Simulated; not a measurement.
Nudged elastic band run: C2H7AlB2ClN

input.yaml

```yaml
crystal:
  periodic: [false, false, false]
  atoms:
    - { symbol: Al, position_ang: [-1.393193, -1.928288, -0.079027] }
    - { symbol: B, position_ang: [0.051639, -0.344101, -0.11943] }
    - { symbol: C, position_ang: [1.360644, -0.969135, -0.787158] }
    - { symbol: Cl, position_ang: [0.962706, -2.714777, -1.17036] }
    - { symbol: "N", position_ang: [0.110932, 1.012276, 0.273187] }
    - { symbol: B, position_ang: [0.686509, 2.262419, 0.438177] }
    - { symbol: C, position_ang: [-0.76779, 2.037969, 0.905057] }
    - { symbol: H, position_ang: [-1.538958, -2.880505, 1.204966] }
    - { symbol: H, position_ang: [-2.437712, -2.12514, -1.281977] }
    - { symbol: H, position_ang: [1.651037, -0.508742, -1.743913] }
    - { symbol: H, position_ang: [2.242636, -0.99783, -0.129196] }
    - { symbol: H, position_ang: [1.686393, 2.884155, 0.25635] }
    - { symbol: H, position_ang: [-1.008195, 1.870488, 1.962118] }
    - { symbol: H, position_ang: [-1.619548, 2.37191, 0.299906] }
basis:
  gaussian: { orbitals: cc-pVDZ }
hamiltonian:
  xc: pbe0
neb:
  order_check: false
  images: 5
  f_tol: 0.05
  max_iterations: 24
  initial_path: idpp
  final_atoms:
    - { symbol: Al, position_ang: [-1.6384937, -1.69942939, 0.08026784] }
    - { symbol: B, position_ang: [0.14774085, -0.52340718, -0.20385334] }
    - { symbol: C, position_ang: [1.44112576, -1.14975828, -0.85348521] }
    - { symbol: Cl, position_ang: [2.86923112, -0.06573333, -1.05314944] }
    - { symbol: "N", position_ang: [0.13440772, 0.82738145, 0.21032511] }
    - { symbol: B, position_ang: [0.64506867, 2.10571846, 0.38907322] }
    - { symbol: C, position_ang: [-0.80570377, 1.80358176, 0.83436524] }
    - { symbol: H, position_ang: [-1.85715817, -2.60838431, 1.38646666] }
    - { symbol: H, position_ang: [-2.83275099, -1.68195738, -0.99336011] }
    - { symbol: H, position_ang: [1.78322251, -2.01152335, -0.25494918] }
    - { symbol: H, position_ang: [1.21079962, -1.55118532, -1.85499088] }
    - { symbol: H, position_ang: [1.60168908, 2.79405234, 0.23274905] }
    - { symbol: H, position_ang: [-1.04874815, 1.62611821, 1.88999623] }
    - { symbol: H, position_ang: [-1.66333055, 2.10522531, 0.21924481] }
```

Command:

```bash
$ dft run input.yaml --threads 2 --pin off --max-ram 3072MiB --backend cpu --events-out ev --progress --plain --runs-dir out
```

Output, in part (warnings, iteration lines, the closing report on the highest movable image, with atoms numbered from 0):

```
NEB end point (image 0): max|allowed force component| = 7.344e-3 eV/Å (the criterion of neb.relax_end_points is 1.000e-2)
NEB end point (image 6): max|allowed force component| = 1.428e-2 eV/Å (the criterion of neb.relax_end_points is 1.000e-2)
NEB iter   1: max|band force component| = 1.047e0 eV/Å  barrier→ = 0.3876 eV  barrier← = 0.2087 eV  Δτ_max = 0.1678 Å  (192 SCF iters)
NEB iter   2: max|band force component| = 5.189e-1 eV/Å  barrier→ = 0.3142 eV  barrier← = 0.1353 eV  Δτ_max = 0.0989 Å  (151 SCF iters)
NEB iter   3: max|band force component| = 1.646e-1 eV/Å  barrier→ = 0.2918 eV  barrier← = 0.1129 eV  CI = image 4  Δτ_max = 0.1604 Å  (151 SCF iters)
NEB iter   4: max|band force component| = 1.502e-1 eV/Å  barrier→ = 0.2887 eV  barrier← = 0.1098 eV  CI = image 4  Δτ_max = 0.0937 Å  (148 SCF iters)
NEB iter   5: max|band force component| = 8.386e-2 eV/Å  barrier→ = 0.2878 eV  barrier← = 0.1088 eV  CI = image 4  Δτ_max = 0.0896 Å  (149 SCF iters)
NEB iter   6: max|band force component| = 4.757e-2 eV/Å  barrier→ = 0.2875 eV  barrier← = 0.1085 eV  CI = image 4  Δτ_max = 0.0000 Å  (285 SCF iters)
Total energy: -24136.19630407 eV, -886.9888540731 hartree
Atom 0 at    -1.330137    -1.822850     0.837945 Å, force    -0.011657     0.018906     0.002567 eV/Å
Atom 1 at     0.191806    -0.567589    -0.017264 Å, force     0.032079    -0.009509    -0.014681 eV/Å
Atom 2 at     1.553496    -1.106689    -0.656366 Å, force    -0.029591     0.019600     0.027686 eV/Å
Atom 3 at     1.627094    -0.636237    -2.399644 Å, force     0.002166     0.005774    -0.015461 eV/Å
Atom 4 at     0.030200     0.840330    -0.003000 Å, force    -0.008309    -0.010946     0.017410 eV/Å
Atom 5 at     0.385901     2.150940    -0.283163 Å, force     0.001165     0.006062    -0.004337 eV/Å
Atom 6 at    -0.967221     1.865497     0.410508 Å, force     0.001726     0.000993    -0.008547 eV/Å
Atom 7 at    -1.264641    -2.284194     2.374723 Å, force     0.003221    -0.007108    -0.002316 eV/Å
Atom 8 at    -2.587486    -2.337986    -0.014477 Å, force     0.000322    -0.006087    -0.000023 eV/Å
Atom 9 at     2.430314    -0.652335    -0.166117 Å, force     0.009291    -0.002373    -0.005537 eV/Å
Atom 10 at     1.678967    -2.196792    -0.634888 Å, force     0.002055    -0.017220     0.001416 eV/Å
Atom 11 at     1.238870     2.834907    -0.752859 Å, force    -0.000859     0.002484     0.001282 eV/Å
Atom 12 at    -1.094453     2.004810     1.491935 Å, force     0.000554     0.001144    -0.000357 eV/Å
Atom 13 at    -1.905611     1.878888    -0.158633 Å, force    -0.002162    -0.001720     0.000897 eV/Å
Dipole moment:     0.053272     0.165169     0.301433 e Å
```

The forces met the threshold. A vibrational analysis at the climbing image gives one clearly imaginary mode, 65i cm⁻¹: a first-order saddle point.

Final band (atoms are numbered from 1 in the order of the input):

```csv
image,path coordinate (Å),energy (kcal/mol),dihedral Al1–B2–C3–Cl4 (°)
0,0.00,0.0,0
1,1.22,0.8,24
2,2.43,4.0,53
3,3.65,5.4,84
4,4.87,6.6,119
5,5.99,5.2,152
6,7.11,4.1,179
```

Time of the run: 4.4 min on 2 threads of Intel(R) Xeon(R) Platinum 8259CL CPU @ 2.50GHz (Skylake/Cascade Lake) (shared host), peak memory 0.46 GiB.
